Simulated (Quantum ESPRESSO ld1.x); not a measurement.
The numbers below are computed, except where a source is named.
Species: neutral americium. Configuration: [Rn] 5f7 7s2 (the NIST ground configuration). Level of theory: scalar-relativistic Kohn-Sham, PBEsol, spin-unpolarised, spherical densities, point nucleus (ld1.x of Quantum ESPRESSO 7.5).

Normalised radial functions P(r) = r R(r), r in bohr:

r	5s	5d	5f
0.002248	0.2563	0.0003	0.0000
0.003095	0.2877	0.0006	0.0000
0.004263	0.3064	0.0014	0.0000
0.00587	0.2993	0.0033	0.0000
0.008149	0.2477	0.0076	0.0001
0.01122	0.1366	0.0169	0.0002
0.01545	-0.0404	0.0367	0.0007
0.02128	-0.2569	0.0761	0.0021
0.02931	-0.4303	0.1481	0.0062
0.04069	-0.4184	0.2662	0.0175
0.05603	-0.1075	0.4104	0.0447
0.07716	0.3950	0.5106	0.1029
0.1063	0.6440	0.4238	0.2068
0.1463	0.1773	0.0347	0.3475
0.2031	-0.7106	-0.5227	0.4572
0.2797	-0.7807	-0.7084	0.3986
0.3852	0.3744	-0.1450	0.0848
0.5305	1.4577	0.8070	-0.4010
0.7306	1.3160	1.2891	-0.8048
1.006	0.5552	0.9980	-0.9158
1.397	0.1062	0.4376	-0.7562
1.923	0.0088	0.1123	-0.5026
2.649	0.0002	0.0151	-0.2818
3.648	0.0000	0.0009	-0.1389
5.023	0.0000	0.0000	-0.0600
6.974	0.0000	0.0000	-0.0202
9.603	0.0000	0.0000	-0.0052
13.23	0.0000	0.0000	-0.0008

5s: eigenvalue -353.17 eV, 4 radial nodes at r = 0.0145, 0.0602, 0.156, 0.354 bohr, <r> = 0.626 bohr, 90 % of the charge inside 0.882 bohr. 5d: eigenvalue -111.12 eV, 2 radial nodes at r = 0.149, 0.405 bohr, <r> = 0.824 bohr, 90 % of the charge inside 1.20 bohr. 5f: eigenvalue -2.555 eV, 1 radial node at r = 0.409 bohr, <r> = 1.37 bohr, 90 % of the charge inside 2.26 bohr.

The calculation behind this took 1.2 s of wall time on one thread (processor not recorded).
